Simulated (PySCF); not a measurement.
The PySCF input:
```python
from pyscf import gto, scf, tdscf

mol = gto.M(
    atom='''
N    -0.000000   -0.000000   -0.904238
P     0.000000    0.000000    0.549084
H    -0.000000   -0.000000   -1.906591
''',
    basis='def2-svpd',
    charge=1,
    spin=0,
    verbose=3,
)

mf = scf.RHF(mol)
mf.kernel()
td = mf.TDA()
td.nstates = 5
td.kernel()
td.analyze()
```

### Question
What does this run give for the HOMO-LUMO gap, lowest excitation energy found?

### Answer

```json
{
  "HOMO-LUMO gap": "14.85 eV",
  "lowest_excitation_energy_found": "5.49 eV"
}
```
